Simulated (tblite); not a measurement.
All values are computed: GFN2-xTB (tblite) harmonic vibrations without scaling, gas phase. Against measured fundamentals such values can be off by several per cent, at times by over 20. Modes of hydrogen on silicon can be 10 to 20 % off. One conformer each. Thermal functions are those of the rigid rotor and harmonic oscillator, without mixing of conformers.

Problem. Order these by their zero-point energy, highest first (kJ/mol).
A. `CSc1csnn1`
B. `CO[C@@H]1C=COC[C@@H]1F`
C. `N#CC/C=N/[SiH3]`
D. `Cc1cnc(F)nn1`
E. `[SiH3]c1c[nH]cn1`
F. `O=S1(=O)[C@H](F)C[C@@H]1F`
G. `CC(F)F`

Solution. B (373.0), E (217.3), D (212.4), C (208.7), F (194.4), A (183.1), G (153.0).

| SMILES | atoms | mass (u) | symmetry number | modes under 300 cm⁻¹ | ZPE (kJ/mol) | S translation (J/(mol K)) | S rotation | S vibration | S | Cp |
| --- | --- | --- | --- | --- | --- | --- | --- | --- | --- | --- |
| CO[C@@H]1C=COC[C@@H]1F | 18 | 132.06 | 1 | 6 | 373.0 | 180.5 | 126.8 | 168.6 | 475.9 | 221.7 |
| [SiH3]c1c[nH]cn1 | 12 | 98.03 | 1 | 3 | 217.3 | 176.8 | 118.7 | 113.4 | 409.0 | 161.3 |
| Cc1cnc(F)nn1 | 12 | 113.04 | 1 | 3 | 212.4 | 178.6 | 122.2 | 119.5 | 420.3 | 161.0 |
| N#CC/C=N/[SiH3] | 12 | 98.03 | 1 | 5 | 208.7 | 176.8 | 122.1 | 143.4 | 442.3 | 166.0 |
| O=S1(=O)[C@H](F)C[C@@H]1F | 12 | 141.99 | 1 | 5 | 194.4 | 181.4 | 125.9 | 140.9 | 448.2 | 173.5 |
| CSc1csnn1 | 11 | 131.98 | 1 | 4 | 183.1 | 180.5 | 124.9 | 125.0 | 430.4 | 157.3 |
| CC(F)F | 8 | 66.03 | 1 | 1 | 153.0 | 171.9 | 107.3 | 48.6 | 327.7 | 97.7 |

Entropies and Cp are for 500 K and 1 bar.

Timing: 5 of the runs behind this (GFN2-xTB harmonic vibrations; inputs of 11 to 18 atoms) took 0.24 to 4.5 s of wall time each (median 0.43 s), on one thread of various Arm Neoverse and Intel Xeon processors. The hosts were shared, so the times are rough.
